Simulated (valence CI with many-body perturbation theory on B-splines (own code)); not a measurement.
E1 transitions of No LXXI

Calculated by valence CI with perturbative core correlation (CI+MBPT): four valence electrons over a frozen Dirac-Fock core [Ar] 3d10, a basis of 11 s, 11 p, 9 d, 7 f, 5 g, 2 h, 1 i functions for each j, with the one-electron correlation potential Σ1 (screened to all orders), the two-electron term Σ2, the three-electron term Σ3, Breit, model QED; selected single and double excitations, second order for the rest (own B-spline code, finite nucleus).

The last digits are not significant, and no measured levels were compared; by estimate large intervals hold to a few tenths of a per cent, small ones and those within an open d or f shell to about a per cent.

Lines 101 to 150 of 244 in falling wavelength, among levels below 13891 × 10³ cm⁻¹, chosen from the strongest by gf and those to the six lowest levels. Wavelengths and rates use the calculated energies. Electric multipoles are in the length gauge, E1 and E2 with the static RPA response of the core. Weak lines are less certain than strong ones. Lines between different terms over intervals too small for the method are left out, as are lines whose strength nearly cancels. The highest levels of a list are the least certain.

Levels are named by their leading jj configuration (3d3/2^4 stands for four electrons in 3d with j = 3/2), which in mixed levels can hold well under half, so a name can repeat and another be missing. Letters in brackets count levels of one name in rising energy.

```tsv
λ vac (Å)	Upper	Lower	A (s⁻¹)	log gf	Branch %
32.66	(4s 4p1/2 4p3/2 4d5/2) J=2 [d]	(4s 4p1/2 4p3/2^2) J=1 [b]	1.59e+12	0.11	13.7
32.58	(4s 4p1/2 4p3/2 4d5/2) J=1 [b]	(4s 4p1/2 4p3/2^2) J=0	8.19e+11	-0.41	16.1
32.49	(4s 4p1/2 4p3/2 4d5/2) J=3 [a]	(4s 4p1/2 4p3/2^2) J=2 [a]	1.43e+12	0.20	71.6
32.42	(4s 4p1/2 4p3/2 4d5/2) J=2 [d]	(4s 4p1/2 4p3/2^2) J=2 [b]	2.68e+11	-0.68	2.3
32.33	(4s 4p1/2 4p3/2 4d5/2) J=2 [d]	(4s 4p1/2 4p3/2^2) J=1 [a]	6.05e+11	-0.32	5.2
32.01	(4s 4p1/2 4p3/2 4d5/2) J=4 [c]	(4s 4p1/2 4p3/2^2) J=3	1.29e+12	0.25	18.4
32.01	(4s^2 4p3/2 4d5/2) J=3	(4s^2 4p3/2^2) J=2	2.62e+12	0.45	98.6
31.93	(4s 4p1/2 4p3/2 4d5/2) J=3 [b]	(4s 4p1/2 4p3/2^2) J=2 [a]	4.60e+11	-0.31	15.0
31.85	(4s 4p1/2^2 4d5/2) J=2	(4s 4p1/2^2 4p3/2) J=2	1.77e+11	-0.87	13.3
31.83	(4s 4p1/2^2 4f5/2) J=2	(4s 4p1/2^2 4d3/2) J=2	1.39e+11	-0.98	5.6
31.79	(4s 4p1/2 4p3/2 4d5/2) J=1 [a]	(4s 4p1/2 4p3/2^2) J=2 [a]	1.86e+11	-1.07	10.5
31.64	(4s 4p1/2^2 4f5/2) J=3	(4s 4p1/2^2 4d3/2) J=2	9.20e+11	-0.01	87.5
31.54	(4s^2 4p3/2 4d5/2) J=1	(4s^2 4p3/2^2) J=2	1.83e+11	-1.09	10.5
31.41	(4s^2 4p1/2 4f5/2) J=3	(4s^2 4p1/2 4d3/2) J=2	9.53e+11	-0.01	97.8
31.30	(4s 4p1/2^2 4f5/2) J=2	(4s 4p1/2^2 4d3/2) J=1	9.46e+11	-0.16	38.0
31.06	(4s 4p1/2 4p3/2 4d5/2) J=3 [c]	(4s 4p1/2 4p3/2^2) J=2 [a]	5.53e+11	-0.25	5.1
30.81	(4s 4p1/2 4p3/2 4d5/2) J=3 [d]	(4s 4p1/2 4p3/2^2) J=3	1.37e+11	-0.87	1.5
30.59	(4s^2 4p1/2 4f5/2) J=2	(4s^2 4p1/2 4d3/2) J=2	1.42e+11	-1.00	15.1
28.51	(4s^2 4p1/2 4f7/2) J=3	(4s^2 4p1/2 4d3/2) J=2	7.09e+06	-5.22	0.0
26.97	(4s^2 4p1/2 4f5/2) J=2	(4s 4p1/2^2 4p3/2) J=1	8.25e+10	-1.35	8.8
26.31	(4s^2 4p1/2 4f5/2) J=3	(4s 4p1/2^2 4p3/2) J=2	5.27e+08	-3.42	0.1
25.73	(4s^2 4p1/2 4f5/2) J=2	(4s 4p1/2^2 4p3/2) J=2	1.63e+08	-4.09	0.0
24.25	(4s^2 4p1/2 4f7/2) J=3	(4s 4p1/2^2 4p3/2) J=2	3.31e+05	-6.69	0.0
18.32	(4p1/2^2 4p3/2^2) J=2	(4s^2 4p1/2 4d3/2) J=2	5.54e+07	-4.86	0.0
17.44	(4s 4p1/2 4p3/2^2) J=2 [a]	(4s^2 4p1/2 4p3/2) J=2	3.40e+10	-2.11	1.3
17.42	(4s 4p1/2 4p3/2 4d5/2) J=2 [a]	(4s^2 4p1/2 4d5/2) J=2	1.43e+12	-0.49	57.4
17.39	(4s 4p1/2 4p3/2 4d3/2) J=1 [a]	(4s^2 4p1/2 4d3/2) J=2	1.04e+11	-1.85	31.1
17.37	(4s 4p1/2 4p3/2 4d3/2) J=2 [a]	(4s^2 4p1/2 4d3/2) J=2	3.70e+11	-1.08	17.6
17.29	(4s 4p1/2 4p3/2^2) J=2 [a]	(4s^2 4p1/2 4p3/2) J=1	2.60e+12	-0.24	98.4
17.26	(4s 4p1/2 4p3/2 4d3/2) J=3 [a]	(4s^2 4p1/2 4d3/2) J=2	1.88e+11	-1.23	38.3
17.10	(4s 4p1/2 4p3/2 4d5/2) J=3 [b]	(4s^2 4p1/2 4d5/2) J=3	1.60e+12	-0.31	52.2
17.09	(4s 4p1/2 4p3/2^2) J=3	(4s^2 4p1/2 4p3/2) J=2	2.15e+12	-0.18	98.1
17.01	(4s 4p1/2 4p3/2 4d5/2) J=4 [b]	(4s^2 4p1/2 4d5/2) J=3	1.37e+12	-0.27	62.0
16.96	(4s 4p1/2 4p3/2 4d5/2) J=2 [b]	(4s^2 4p1/2 4d5/2) J=3	1.55e+12	-0.48	32.3
16.96	(4p1/2^2 4p3/2^2) J=2	(4s 4p1/2^2 4p3/2) J=1	4.99e+12	0.03	54.3
16.85	(4s 4p1/2 4p3/2 4d5/2) J=3 [c]	(4s^2 4p1/2 4d5/2) J=3	3.00e+11	-1.05	2.8
16.81	(4s 4p1/2 4p3/2 4d5/2) J=3 [c]	(4s^2 4p1/2 4d5/2) J=2	9.69e+12	0.46	89.4
16.78	(4s 4p1/2 4p3/2 4d5/2) J=4 [c]	(4s^2 4p1/2 4d5/2) J=3	5.67e+12	0.33	80.7
16.74	(4s 4p1/2 4p3/2^2) J=0	(4s^2 4p1/2 4p3/2) J=1	4.83e+12	-0.69	100.0
16.70	(4s 4p1/2 4p3/2 4d3/2) J=1 [d]	(4s^2 4p1/2 4d3/2) J=1	5.96e+12	-0.13	22.1
16.70	(4s 4p1/2 4p3/2 4d5/2) J=1 [b]	(4s^2 4p1/2 4d5/2) J=2	3.57e+12	-0.35	70.1
16.69	(4s 4p1/2 4p3/2 4d3/2) J=2 [b]	(4s^2 4p1/2 4d3/2) J=2	6.26e+12	0.12	71.9
16.66	(4p1/2^2 4p3/2^2) J=0	(4s 4p1/2^2 4p3/2) J=1	8.80e+12	-0.44	97.8
16.64	(4s 4p1/2 4p3/2 4d3/2) J=2 [d]	(4s^2 4p1/2 4d3/2) J=1	1.17e+13	0.38	43.8
16.61	(4s 4p1/2 4p3/2 4d3/2) J=0 [b]	(4s^2 4p1/2 4d3/2) J=1	7.90e+12	-0.49	33.0
16.59	(4s 4p1/2 4p3/2^2) J=1 [a]	(4s^2 4p1/2 4p3/2) J=2	3.86e+11	-1.32	4.5
16.58	(4s 4p1/2^2 4p3/2) J=1	(4s^2 4p1/2^2) J=0	6.31e+12	-0.11	97.9
16.58	(4s 4p1/2 4p3/2 4d3/2) J=3 [b]	(4s^2 4p1/2 4d3/2) J=2	4.29e+12	0.09	31.4
16.57	(4s 4p1/2 4p3/2^2) J=2 [b]	(4s^2 4p1/2 4p3/2) J=2	1.12e+13	0.36	98.4
16.55	(4s 4p1/2 4p3/2 4d3/2) J=1 [b]	(4s^2 4p1/2 4d3/2) J=2	4.89e+12	-0.22	34.8
```

Timing: the run behind this needed 3 min of wall time on one thread of Intel Xeon 6975P-C (Granite Rapids). The host was shared with other jobs, which can slow a run.
